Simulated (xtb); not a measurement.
xtb input (GFN1-xTB):

```bash
xtb mol.xyz --gfn 1 --sp --chrg -1 --uhf 1
```
mol.xyz:
```
3

Be    -0.00244410     0.49155060    -0.08914113
F      1.18983741    -0.20123978    -0.52014940
F     -1.18875115    -0.01722715     0.55976768
```

End of the output:

```
         :::::::::::::::::::::::::::::::::::::::::::::::::::::
         ::                     SUMMARY                     ::
         :::::::::::::::::::::::::::::::::::::::::::::::::::::
         :: total energy             -11.271271864919 Eh    ::
         :: gradient norm              0.071570053979 Eh/a0 ::
         :: HOMO-LUMO gap              3.695041614798 eV    ::
         ::.................................................::
         :: SCC energy               -11.297950077351 Eh    ::
         :: -> electrostatic           0.245260723553 Eh    ::
         :: repulsion energy           0.026934116497 Eh    ::
         :: dispersion energy         -0.000255904065 Eh    ::
         :: halogen bond corr.         0.000000000000 Eh    ::
         :: add. restraining           0.000000000000 Eh    ::
         :: total charge              -1.000000000000 e     ::
         :::::::::::::::::::::::::::::::::::::::::::::::::::::

           -------------------------------------------------
          |                Property Printout                |
           -------------------------------------------------

    * Orbital Energies and Occupations

         #    Occupation            Energy/Eh            Energy/eV
      -------------------------------------------------------------
         1        2.0000           -0.4795331             -13.0488
         2        2.0000           -0.4687102             -12.7543
         3        2.0000           -0.2112702              -5.7490
         4        2.0000           -0.2082309              -5.6663
         5        2.0000           -0.2025976              -5.5130
         6        2.0000           -0.2019611              -5.4956
         7        2.0000           -0.1931978              -5.2572
         8        2.0000           -0.1900650              -5.1719
         9        1.0000            0.0102966               0.2802 (HOMO)
        10                          0.1460869               3.9752 (LUMO)
        11                          0.2984691               8.1218
        12                          0.5796108              15.7720
      -------------------------------------------------------------
                  HL-Gap            0.1357903 Eh            3.6950 eV
             Fermi-level           -0.0058462 Eh           -0.1591 eV

  Mulliken/CM5 charges         n(s)   n(p)   n(d)
     1Be    0.16743  0.44304   0.910  0.922  0.000
     2F    -0.58372 -0.72152   1.845  5.739  0.000
     3F    -0.58372 -0.72152   1.845  5.739  0.000

Wiberg/Mayer (AO) data.
largest (>0.10) Wiberg bond orders for each atom

 ---------------------------------------------------------------------------
     #   Z sym  total        # sym  WBO       # sym  WBO       # sym  WBO
 ---------------------------------------------------------------------------
Note: The following floating-point exceptions are signalling: IEEE_DENORMAL
normal termination of xtb
     1   4 Be   1.451 --     2 F    0.725     3 F    0.725
     2   9 F    0.751 --     1 Be   0.725
     3   9 F    0.751 --     1 Be   0.725
 ---------------------------------------------------------------------------

Topologies differ in total number of bonds
Writing topology from bond orders to xtbtopo.mol

 dipole moment from electron density (au)
     X       Y       Z
   0.0015  -0.3030   0.0549  total (Debye):    0.783

           -------------------------------------------------
          | TOTAL ENERGY              -11.271271864919 Eh   |
          | GRADIENT NORM               0.071570053979 Eh/α |
          | HOMO-LUMO GAP               3.695041614798 eV   |
           -------------------------------------------------

------------------------------------------------------------------------
------------------------------------------------------------------------
 total:
 SCF:
```
